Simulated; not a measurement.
Consider the ligand exchange at a B–N bond: `BN(B)C` + `C=C(S)Cl` → `BSC(=C)Cl` + `BNC`.

Gas-phase electronic energies from the program, PBE0-D4/def2-TZVP geometries. CBS: MP2 limit from def2 TZ/QZ plus the TZ coupled-cluster correction, frozen cores. This one scheme is used for every species. DFT in def2-TZVPP. B3LYP here is the variant with VWN-RPA as its local correlation; programs differ in this. HSE06 is defined as in plane-wave codes. One conformer a species, not always the lowest.

`BN(B)C`:

Cartesian coordinates in Å:
```
B 1.257 -0.385 0.731
N 0.133 -0.032 -0.058
B 0.234 0.033 -1.473
C -1.151 0.272 0.576
H 1.147 -0.433 1.923
H 2.291 -0.628 0.186
H -0.733 0.334 -2.112
H 1.278 -0.215 -1.992
H -1.470 1.287 0.332
H -1.064 0.184 1.658
H -1.923 -0.417 0.230
```

`C=C(S)Cl`:

Z-matrix (Å, degrees):
```
C
C 1 1.326
H 1 1.082 2 120.0
H 1 1.082 2 121.1 3 -179.5
S 2 1.752 1 122.4 3 7.3
Cl 2 1.730 1 121.0 3 -177.2
H 5 1.343 2 96.4 1 -144.9
```

`BSC(=C)Cl`:

Cartesian coordinates in Å:
```
B 1.855 0.220 1.057
S 0.545 0.992 0.182
C -0.633 -0.221 -0.333
C -1.695 0.167 -1.028
Cl -0.393 -1.873 0.068
H 2.680 0.996 1.429
H 1.909 -0.948 1.256
H -1.830 1.213 -1.272
H -2.438 -0.545 -1.359
```

`BNC`:

Cartesian coordinates in Å:
```
B -1.011 0.970 0.146
N 0.060 0.305 -0.423
C 0.726 -0.868 0.092
H -1.465 0.561 1.177
H -1.452 1.934 -0.410
H 0.445 0.645 -1.291
H 0.248 -1.167 1.024
H 0.665 -1.706 -0.610
H 1.784 -0.673 0.295
```

```
             level  ΔE (kcal/mol)  difference from CCSD(T)/CBS
            PBE-D4           -4.3                         -3.9
         r2SCAN-D4           -2.9                         -2.5
          HSE06-D4           -2.7                         -2.3
      CAM-B3LYP-D4           -0.1                          0.3
            B2PLYP           -0.8                         -0.4
            revPBE           -4.1                         -3.7
            r2SCAN           -2.9                         -2.5
             B3LYP           -1.1                         -0.7
       HF/def2-SVP            3.2                          3.6
      MP2/def2-SVP           -0.5                         -0.1
     HF/def2-TZVPP            3.7                          4.1
SCS-MP2/def2-TZVPP            0.6                          1.0
CCSD(T)/def2-TZVPP           -0.4                          0.0
     HF/def2-QZVPP            4.0                          4.4
SCS-MP2/def2-QZVPP            0.7                          1.1
     MP2/CBS(def2)           -0.5                         -0.1
       CCSD(T)/CBS           -0.4                            0
```

(1) What do rigid-rotor, harmonic-oscillator terms from PBE0-D4/def2-TZVP frequencies (298.15 K, 1 bar) make of the CCSD(T)/CBS value? (Best estimate.)

Largest T1 diagnostic among the species: 0.014.

Results:

(1) Computed: ΔZPE = +1.6 kcal/mol, ΔH = +1.0 kcal/mol, ΔS = -5 J/(mol·K), ΔG = +1.4 kcal/mol. Modes under 50 cm⁻¹ make the entropy rough.

Leaving LDA and LC-ωPBE aside and taking each functional with its dispersion term where it has one, the values, not all of them listed here, spread over 4.8 kcal/mol, from PBE-D4 to BHLYP-D4. From PBE to PBE0 (25 % exact exchange), in def2-TZVPP and without D4, ΔE moves by +1.7 kcal/mol. In def2-TZVPP, CCSD(T) changes the Hartree–Fock value by −4.1 kcal/mol (the triples alone add −1.0 kcal/mol) and MP2 changes it by −4.2 kcal/mol.

CCSD(T)/CBS has its own doubt, a few kJ/mol and more with outer-core shells, so smaller differences from it don't rank the levels.

Wall times of runs on species here (7 to 11 atoms): LC-wPBE/def2-TZVPP single point (4 runs), 0.85 to 2.2 s each on 2 to 4 threads; BHLYP-D4/def2-TZVPP single point (4 runs), 0.85 to 2.4 s each on 2 to 4 threads; CAM-B3LYP-D4/def2-TZVPP single point (4 runs), 0.9 to 2.6 s each on 2 to 4 threads; r2SCAN-D4/def2-TZVPP single point (4 runs), 1.5 to 4 s each on 2 to 4 threads; CCSD(T)/def2-TZVPP single point (4 runs), 5.5 to 62 s each on 2 to 4 threads, plus one NVIDIA H100 GPU for one of the runs; PBE0-D4/def2-TZVP vibrational analysis (4 runs), 28 s to 1.9 min each on 2 to 4 threads. They ran on various AMD EPYC, Arm Neoverse and Intel Xeon processors (where recorded). Some hosts and some GPUs were shared, so the times are rough. The program was a development build.
